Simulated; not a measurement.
Values are calculated unless marked as measured or tabulated.
All-electron atom: Ag I in [Kr] 4d9.5 5s1 5p0.5 (fractional occupations, a model configuration).

Code: a radial shooting solver on a logarithmic mesh with Libxc functionals. Model: Dirac Kohn-Sham, BLYP, spin-unpolarised, spherical densities, finite nucleus; open shells are shared between the two j in proportion to 2j + 1; Fermi nuclear charge, rms radius 4.5454 fm.

Energy parts (hartree):
part                        energy
total                  -5317.57727
kinetic                 5565.07323
electron-nucleus      -12890.24873
Hartree                 2157.47215
exchange-correlation    -149.87393

Orbitals (lengths in bohr, moments of r in powers of bohr; r(max) is where P^2 peaks):
orbital,occ.,eigenvalue (hartree),r(max),<r^4>,small-component weight
1s1/2,2,-930.5515,0.02015,4.450e-06,2.96e-02
2s1/2,2,-137.0745,0.1141,0.0007900,6.20e-03
2p1/2,2,-127.4064,0.08817,0.0005144,6.22e-03
2p3/2,4,-120.9599,0.09243,0.0005931,5.97e-03
3s1/2,2,-25.21255,0.3328,0.03706,1.75e-03
3p1/2,2,-21.36611,0.3192,0.03671,1.69e-03
3p3/2,4,-20.22868,0.3291,0.04112,1.62e-03
3d3/2,4,-13.41410,0.2720,0.03729,1.51e-03
3d5/2,6,-13.18500,0.2749,0.03866,1.49e-03
4s1/2,2,-3.59726,0.8220,1.333,4.44e-04
4p1/2,2,-2.38464,0.8588,1.898,3.86e-04
4p3/2,4,-2.19574,0.8837,2.165,3.66e-04
4d3/2,3.8,-0.37640,1.024,11.52,2.15e-04
4d5/2,5.7,-0.35507,1.035,12.51,2.09e-04
5s1/2,1,-0.20854,2.421,188.2,4.17e-05
5p1/2,0.166667,-0.05807,3.342,1236,1.72e-05
5p3/2,0.333333,-0.05229,3.514,1517,1.54e-05

The highest occupied level is 5p3/2 at -1.423 eV. The electron density at the nucleus is 1.458e+05 e/bohr^3.

Timing: the run behind this took 0.19 s of wall time on one thread (processor not recorded).
